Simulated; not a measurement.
Question: Name a neutral molecule of C, O, S, Si and H with HOMO–LUMO gap (PBE0/def2-TZVPP) between 6.90 and 7.20 eV and HOMO energy (ωB97M-V/def2-TZVPP) between -9.30 and -9.00 eV (PBE0-D4/def2-TZVP geometry).

Answer: `[SiH3]OCCS` (7.11 eV, -9.28 eV); `O[SiH2]CS` (7.16 eV, -9.28 eV). Other molecules can fit too; these were computed, each in one conformer that needn't be the lowest.

Wall times of runs on species here: PBE0-D4/def2-TZVP vibrational analysis (2 runs), 2.3 to 4.7 min each. They ran on 2 to 4 threads of AMD EPYC 7B13 (where recorded). Some shared hosts; development build.
